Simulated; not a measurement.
Reactions of CH7B2N (`BCBN`).

Isolated molecules relaxed with PBE0-D4/def2-TZVP; ΔE leaves out vibrations. CCSD(T)/CBS is the MP2 limit (def2-TZVPP, def2-QZVPP) plus CCSD(T) − MP2 in def2-TZVPP, frozen cores. This one scheme is used for every species, atoms too. DFT in def2-TZVPP. Open shells (•) are unrestricted, without spin–orbit coupling. Spin–orbit coupling would lower the free atoms: a little for B, C. def2 core potentials past Kr. For I, Se outer-core shells are correlated without core-valence functions, so the limit isn't a true one: a few kJ/mol of doubt a bond, and 10 to 20 or more in all where bonds break to atoms. Scalar relativity is left out up to krypton. Each species was taken in one conformer, which may not be the lowest. Close contacts that the SMILES don't draw, and that count in the energies: I···B 2.50 Å in `BCI`.

```
                                   reaction  CCSD(T)/CBS(def2) (kcal/mol)
                  `BCBN` + H₂ → `BN` + `BC`                             ?
                `BCBN` + H₂S → `BCBS` + NH₃                           9.9
`BCBN` + `OCO[SiH3]` → `BOCO[SiH3]` + `CBN`                         -31.5
               `BCBN` + HCl → `BCBCl` + NH₃                           9.0
             `BCBN` → 2 B• + C• + 7 H• + N•                         977.1
            `BCBN` + `CCN` → `CCNBN` + `BC`                         -19.3
                 `BCBN` + HI → `BCI` + `BN`                             ?
           `BCBN` + H₂Se → `NB[SeH]` + `BC`                             ?
                `BCBN` + H–F → `BCBF` + NH₃                          -1.8
        `BCBN` + `O=CO` → `BC(=O)O` + `CBN`                           3.3
```

(1) Fill in the missing values. (Best estimate.)

Largest T1 diagnostic: 0.019, for `BC(=O)O`.

Answers

(1) The calculation gave: `BCBN` + H₂ → `BN` + `BC`: -1.2 kcal/mol; `BCBN` + HI → `BCI` + `BN`: +6.6 kcal/mol; `BCBN` + H₂Se → `NB[SeH]` + `BC`: -11.4 kcal/mol.

Wall times of runs on species here (2 to 14 atoms): PBE0-D4/def2-TZVPP single point (22 runs), 0.05 to 9.6 s each; PBE0-D4/def2-TZVP relaxation (22 runs), 0.15 s to 5.3 min each; MP2/def2-QZVPP single point (12 runs), 8.5 to 55 s each; PBE0-D4/def2-TZVP vibrational analysis (21 runs), 0.15 s to 5.5 min each. They ran on 2 to 4 threads of various AMD EPYC, Arm Neoverse and Intel Xeon processors (where recorded). Some hosts were shared, so the times are rough. The program was a development build.
